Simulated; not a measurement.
Reactions of `N[SiH2]CCF`.

Isolated molecules relaxed with PBE0-D4/def2-TZVP; ΔE leaves out vibrations. CBS: MP2 limit from def2 TZ/QZ plus the TZ coupled-cluster correction, frozen cores. This one scheme is used for every species, atoms too. Double bonds are as drawn, so ΔE can hold a change between cis and trans. Functionals use def2-TZVPP. Open shells (•) are unrestricted, without spin–orbit coupling. Spin–orbit coupling would lower the free atoms: a little for C, F, Si. One conformer a species, not always the lowest.

```
                                                           reaction  CCSD(T)/CBS(def2) (kcal/mol)
                              `N[SiH2]CCF` + H₂ → `CC[SiH2]N` + H–F                         -23.7
`N[SiH2]CCF` + `F/C=C/C(F)(F)F` → `FC/C(F)=C\C(F)(F)F` + `C[SiH2]N`                             ?
                                      `N[SiH2]CCF` → `C[SiH2]C(N)F`                          16.0
                              `N[SiH2]CCF` + H₂ → `FCC[SiH3]` + NH₃                           6.9
                         `N[SiH2]CCF` → 2 C• + F• + 8 H• + N• + Si•                        1124.7
```

Q: Fill in the missing values. (Estimate.)

A: Computed: `N[SiH2]CCF` + `F/C=C/C(F)(F)F` → `FC/C(F)=C\C(F)(F)F` + `C[SiH2]N`: -0.1 kcal/mol.

Largest T1 diagnostic: 0.012, for `F/C=C/C(F)(F)F`.

Wall-clock times of runs on species here: PBE0-D4/def2-TZVP vibrational analysis (8 runs), 0.15 s to 3.3 min each. They ran on 2 to 4 threads of AMD EPYC 7R13 or Arm Neoverse V1 (where recorded), plus one NVIDIA H100 GPU for 2 of the runs. Some shared hosts and GPUs; development build.
